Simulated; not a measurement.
Problem. Charge is removed step by step from the 3s down level of Cu+, starting from [Ne] 3s(up 1, down 1) 3p6 3d10. Level of theory: scalar-relativistic Kohn-Sham, LDA (Slater exchange, Perdew-Wang correlation), spin-polarised, spherical densities, point nucleus (a radial shooting solver on a logarithmic mesh with Libxc functionals). At the starting occupation the eigenvalue is -122.84 eV. Estimate the energy to remove one whole electron from this level, the eigenvalue at the end, and how far E(n) bends from a straight line.

Solution. Delta-SCF 131.24 eV; final eigenvalue -140.37 eV; the deviation from the straight line is -2.196 eV at 0.5 electron removed, the largest on the grid computed. Slater's transition state (half an electron removed) gives 131.10 eV. Integrating minus the eigenvalue over the occupation (Janak's theorem) gives 131.27 eV. In this scalar-relativistic scheme the density is built from large components alone, so the theorem holds only approximately. The mean slope of the eigenvalue, de/dn, is 17.5 eV per electron.

Time and hardware: 5 timed runs behind this took 0.19 to 0.22 s of wall time each (median 0.21 s), on one thread (processor not recorded).
